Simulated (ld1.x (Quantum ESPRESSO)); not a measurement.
**Pseudopotential generation for astatine (At): TM, PBE, scalar-relativistic.**

astatine (At), norm-conserving Troullier–Martins (Kleinman–Bylander form), made with ld1.x (Quantum ESPRESSO) 7.5 (PBE, scalar-relativistic). Core [Xe] 4f14, reference 5d10 6s2 6p5. Waves: 6s (bound): rc 1.60 bohr; 6p (bound): rc 1.90 bohr; 5d (bound): rc 1.75 bohr. Local part: all-electron potential smoothed inside 1.45 bohr (lloc = -1). Core correction: none.

All-electron outer shells of the reference configuration (PBE, scalar-relativistic, ld1.x):

```tsv
shell	level (eV)	outermost node (bohr)	outermost maximum (bohr)
5s	-186.52	0.43	0.74
5p	-116.83	0.46	0.82
5d	-39.62	0.49	0.97
6s	-19.37	0.93	1.70
6p	-6.67	1.07	2.19
```

What the tests gave:

- Cutoffs needed: 70 Ry and 110 Ry (the cutoffs (Ry, on a coarse ladder) from which the occupation-weighted sum of valence levels, in a spherical-Bessel basis at the reference potential, stays within 10 and 1 mRy of its value at 400 Ry)
- Ghost test: ghost states, extra bound levels that the all-electron valence spectrum of the same l lacks: s at -148.9 eV, p at -39.6 eV; a true bound ghost makes a file unfit for plane-wave use (spherical-Bessel basis up to 400 Ry, 20 bohr box)
- Largest excitation error: -268 meV (all-electron minus pseudo) for 5d9 6s2 6p6, out of 7 test configurations

Generation and tests took about 1.9 s on one core of a shared server CPU.
